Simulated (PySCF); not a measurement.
In(Cl)2(Me)(SH2) (CH5Cl2InS), SMILES S.[CH3][In]([Cl])[Cl] (of its parts, which are bonded in the computed structure), neutral, multiplicity 1.

Geometry optimised at B3LYP-D3(BJ)/def2-SVP. The structure was generated by enumeration; whether it is a known compound was not checked. The def2 effective core potentials stand for the cores of In; spin–orbit coupling is left out.

Vertical ionisation energy (IE) and electron affinity (EA) in eV. Rows of orbital energies are one-electron estimates. Where ΔSCF, EOM or ADC give a negative EA the extra electron is unbound and the value depends on the basis.

```tsv
level	IE	EA
−ε(HOMO), −ε(LUMO), B3LYP/def2-TZVP (PySCF)	7.87	1.61
−ε(HOMO), −ε(LUMO), PBE/def2-TZVP (PySCF)	6.85	2.20
```
